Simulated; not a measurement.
Nudged elastic band run: CH7GaOSi

The input (input.yaml):

```yaml
crystal:
  periodic: [false, false, false]
  atoms:
    - { symbol: Si, position_ang: [0.21094, 1.52219, -0.03078] }
    - { symbol: C, position_ang: [-0.434657, 0.068268, 1.061189] }
    - { symbol: O, position_ang: [-0.394319, -1.26698, 0.583583] }
    - { symbol: Ga, position_ang: [0.154924, -1.992036, -0.98806] }
    - { symbol: H, position_ang: [-0.567038, 1.649827, -1.315205] }
    - { symbol: H, position_ang: [0.034877, 2.787626, 0.770638] }
    - { symbol: H, position_ang: [1.670444, 1.361717, -0.370905] }
    - { symbol: H, position_ang: [-1.487894, 0.325326, 1.336079] }
    - { symbol: H, position_ang: [0.130314, 0.125798, 2.024704] }
    - { symbol: H, position_ang: [0.719099, -1.032034, -2.106197] }
    - { symbol: H, position_ang: [-0.03667, -3.549702, -0.965046] }
basis:
  gaussian: { orbitals: def2-SVP }
hamiltonian:
  xc: revpbe
neb:
  order_check: false
  images: 7
  f_tol: 0.05
  max_iterations: 60
  final_atoms:
    - { symbol: Si, position_ang: [0.22468922, 1.33287904, -0.13091306] }
    - { symbol: C, position_ang: [-0.38813753, -0.20182121, 0.87055909] }
    - { symbol: O, position_ang: [-0.27127337, -1.48014946, 0.20114377] }
    - { symbol: Ga, position_ang: [0.4908289, -2.16306933, -1.84441326] }
    - { symbol: H, position_ang: [-0.59998923, 1.63873535, -1.34469163] }
    - { symbol: H, position_ang: [-0.06185544, 2.41756524, 0.89080653] }
    - { symbol: H, position_ang: [1.70159501, 1.34439263, -0.38692243] }
    - { symbol: H, position_ang: [-1.45250031, -0.00622321, 1.14033815] }
    - { symbol: H, position_ang: [0.18888212, -0.21478533, 1.82490158] }
    - { symbol: H, position_ang: [0.7719737, -0.47878643, -2.00442924] }
    - { symbol: H, position_ang: [-0.60419307, -2.18873728, 0.78362049] }
  initial_path:
    images:
      - { positions_ang: [[0.21094, 1.52219, -0.03078], [-0.434657, 0.068268, 1.061189], [-0.394319, -1.26698, 0.583583], [0.154924, -1.992036, -0.98806], [-0.567038, 1.649827, -1.315205], [0.034877, 2.787626, 0.770638], [1.670444, 1.361717, -0.370905], [-1.487894, 0.325326, 1.336079], [0.130314, 0.125798, 2.024704], [0.719099, -1.032034, -2.106197], [-0.03667, -3.549702, -0.965046]] }
      - { positions_ang: [[0.2077263, 1.5062836, -0.02653111], [-0.43136897, 0.04354073, 1.04722952], [-0.36462876, -1.2638674, 0.51120514], [0.17651583, -1.97946417, -1.03821723], [-0.57134933, 1.61563238, -1.30092419], [0.02582907, 2.75533999, 0.77787095], [1.65805225, 1.33121608, -0.35684815], [-1.4859238, 0.26500584, 1.31836849], [0.13059049, 0.063998, 2.00536399], [0.74291704, -1.06269251, -2.18099634], [-0.08834012, -3.27499253, -0.75652106]] }
      - { positions_ang: [[0.20451259, 1.49037719, -0.02228222], [-0.42808094, 0.01881347, 1.03327004], [-0.33493851, -1.26075479, 0.43882728], [0.19810766, -1.96689234, -1.08837446], [-0.57566065, 1.58143776, -1.28664338], [0.01678113, 2.72305397, 0.78510389], [1.6456605, 1.30071516, -0.34279129], [-1.48395361, 0.20468568, 1.30065797], [0.13086697, 0.002198, 1.98602399], [0.76673508, -1.09335103, -2.25579569], [-0.14001024, -3.00028307, -0.54799613]] }
      - { positions_ang: [[0.20129889, 1.47447079, -0.01803332], [-0.4247929, -0.0059138, 1.01931056], [-0.30524827, -1.25764219, 0.36644941], [0.2196995, -1.95432051, -1.1385317], [-0.57997198, 1.54724314, -1.27236257], [0.0077332, 2.69076796, 0.79233684], [1.63326875, 1.27021424, -0.32873444], [-1.48198341, 0.14436552, 1.28294746], [0.13114346, -0.05960199, 1.96668398], [0.79055313, -1.12400954, -2.33059503], [-0.19168036, -2.7255736, -0.33947119]] }
      - { positions_ang: [[0.19808518, 1.45856438, -0.01378443], [-0.42150487, -0.03064107, 1.00535108], [-0.27555802, -1.25452959, 0.29407155], [0.24129133, -1.94174869, -1.18868893], [-0.5842833, 1.51304852, -1.25808176], [-0.00131474, 2.65848194, 0.79956978], [1.620877, 1.23971332, -0.31467758], [-1.48001321, 0.08404536, 1.26523694], [0.13141995, -0.12140199, 1.94734397], [0.81437117, -1.15466806, -2.40539438], [-0.24335048, -2.45086414, -0.13094626]] }
      - { positions_ang: [[0.20473619, 1.42714305, -0.04306659], [-0.41316304, -0.07343611, 0.97165309], [-0.27448686, -1.31093456, 0.27083961], [0.30367572, -1.99707885, -1.35262001], [-0.58820978, 1.54447023, -1.27973422], [-0.01644991, 2.59825277, 0.82237897], [1.6410565, 1.26588315, -0.33273879], [-1.47313499, 0.06147822, 1.23401224], [0.14578549, -0.14474783, 1.91673338], [0.8037718, -0.98569765, -2.30515309], [-0.33356113, -2.38533242, 0.09769543]] }
      - { positions_ang: [[0.2113872, 1.39572171, -0.07234875], [-0.4048212, -0.11623114, 0.93795509], [-0.27341569, -1.36733952, 0.24760766], [0.36606011, -2.05240901, -1.51655109], [-0.59213626, 1.57589194, -1.30138669], [-0.03158509, 2.53802359, 0.84518816], [1.661236, 1.29205297, -0.3508], [-1.46625676, 0.03891108, 1.20278755], [0.16015104, -0.16809366, 1.88612278], [0.79317243, -0.81672724, -2.20491181], [-0.42377178, -2.31980071, 0.32633712]] }
      - { positions_ang: [[0.21803821, 1.36430038, -0.1016309], [-0.39647937, -0.15902618, 0.90425709], [-0.27234453, -1.42374449, 0.22437571], [0.42844451, -2.10773917, -1.68048217], [-0.59606275, 1.60731364, -1.32303916], [-0.04672027, 2.47779441, 0.86799734], [1.6814155, 1.3182228, -0.36886122], [-1.45937853, 0.01634393, 1.17156285], [0.17451658, -0.19143949, 1.85551218], [0.78257306, -0.64775683, -2.10467052], [-0.51398242, -2.254269, 0.55497881]] }
      - { positions_ang: [[0.22468922, 1.33287904, -0.13091306], [-0.38813753, -0.20182121, 0.87055909], [-0.27127337, -1.48014946, 0.20114377], [0.4908289, -2.16306933, -1.84441326], [-0.59998923, 1.63873535, -1.34469163], [-0.06185544, 2.41756524, 0.89080653], [1.70159501, 1.34439263, -0.38692243], [-1.45250031, -0.00622321, 1.14033815], [0.18888212, -0.21478533, 1.82490158], [0.7719737, -0.47878643, -2.00442924], [-0.60419307, -2.18873728, 0.78362049]] }
```

Launched with:

```bash
$ dft run input.yaml --threads 2 --pin off --max-ram 3072MiB --backend cpu --events-out ev --progress --plain --runs-dir out
```

Output, in part (warnings, iteration lines, the closing report on the highest movable image, with atoms numbered from 0):

```
NEB end point (image 0): max|allowed force component| = 1.405e-2 eV/Å (the criterion of neb.relax_end_points is 1.000e-2)
NEB end point (image 8): max|allowed force component| = 7.928e-3 eV/Å (the criterion of neb.relax_end_points is 1.000e-2)
NEB iter   1: max|band force component| = 1.014e1 eV/Å  barrier→ = 4.1755 eV  barrier← = 3.3571 eV  Δτ_max = 0.1757 Å  (252 SCF iters)
NEB iter   2: max|band force component| = 4.206e0 eV/Å  barrier→ = 2.5959 eV  barrier← = 1.7776 eV  Δτ_max = 0.1993 Å  (210 SCF iters)
NEB iter   3: max|band force component| = 1.753e0 eV/Å  barrier→ = 2.1707 eV  barrier← = 1.3524 eV  Δτ_max = 0.1996 Å  (208 SCF iters)
NEB iter   4: max|band force component| = 6.013e-1 eV/Å  barrier→ = 2.0573 eV  barrier← = 1.2389 eV  Δτ_max = 0.1673 Å  (207 SCF iters)
NEB iter   5: max|band force component| = 5.415e-1 eV/Å  barrier→ = 2.0150 eV  barrier← = 1.1967 eV  CI = image 4  Δτ_max = 0.1330 Å  (208 SCF iters)
NEB iter   6: max|band force component| = 7.302e-1 eV/Å  barrier→ = 2.0510 eV  barrier← = 1.2327 eV  CI = image 4  Δτ_max = 0.0501 Å  (208 SCF iters)
NEB iter   7: max|band force component| = 2.403e-1 eV/Å  barrier→ = 2.0528 eV  barrier← = 1.2345 eV  CI = image 4  Δτ_max = 0.0310 Å  (204 SCF iters)
NEB iter   8: max|band force component| = 1.109e-1 eV/Å  barrier→ = 2.0516 eV  barrier← = 1.2332 eV  CI = image 4  Δτ_max = 0.0542 Å  (206 SCF iters)
NEB iter   9: max|band force component| = 3.176e-2 eV/Å  barrier→ = 2.0504 eV  barrier← = 1.2320 eV  CI = image 4  Δτ_max = 0.0000 Å  (413 SCF iters)
Total energy: -63433.18900894 eV, -2331.1266995189 hartree
Atom 0 at     0.162785     1.608403     0.110473 Å, force     0.002566    -0.001000    -0.007505 eV/Å
Atom 1 at    -0.404802    -0.012836     0.972555 Å, force     0.005334    -0.002915    -0.014781 eV/Å
Atom 2 at    -0.193509    -1.151409     0.125016 Å, force     0.005135     0.017651    -0.002172 eV/Å
Atom 3 at     0.283843    -2.354773    -1.418248 Å, force    -0.018180    -0.002622     0.041556 eV/Å
Atom 4 at    -0.615232     1.811539    -1.162527 Å, force     0.000740     0.003135     0.000861 eV/Å
Atom 5 at    -0.065943     2.791639     1.018891 Å, force    -0.003327    -0.011899     0.004065 eV/Å
Atom 6 at     1.628306     1.524973    -0.224705 Å, force    -0.000455     0.003204     0.000904 eV/Å
Atom 7 at    -1.483948     0.076353     1.243763 Å, force    -0.000954    -0.005886    -0.000629 eV/Å
Atom 8 at     0.154838    -0.131930     1.931001 Å, force    -0.000382    -0.006293    -0.000021 eV/Å
Atom 9 at     0.912953    -1.631199    -2.735348 Å, force     0.002371     0.003207    -0.005182 eV/Å
Atom 10 at    -0.379271    -2.530760     0.139130 Å, force     0.007152     0.003416    -0.017096 eV/Å
Dipole moment:    -0.052116    -0.023208     0.112682 e Å
```

The forces met the threshold. A vibrational analysis at the climbing image gives 2 clearly imaginary modes (1233i, 78i cm⁻¹): a point of higher order, so a lower path passes nearby. The orbitals stay closed-shell, which can raise the energy where a bond breaks towards radicals; this wasn't checked here.

Final band (atoms are numbered from 1 in the order of the input):

```
image  path coordinate (Å)  energy (kJ/mol)  Ga4–H11 (Å)  O3–H11 (Å)
    0                 0.00              0.0         1.57        2.78
    1                 0.63              4.7         1.57        2.70
    2                 1.26             26.4         1.56        2.48
    3                 1.89            102.4         1.56        2.00
    4                 2.52            197.8         1.70        1.39
    5                 3.09            110.0         2.19        1.01
    6                 3.67             85.3         2.69        0.98
    7                 4.24             80.8         2.79        0.98
    8                 4.81             79.0         2.85        0.98
```

Run time: 85 s on 2 threads of Intel(R) Xeon(R) 6975P-C (Granite Rapids), on a shared host, peak memory 0.17 GiB.
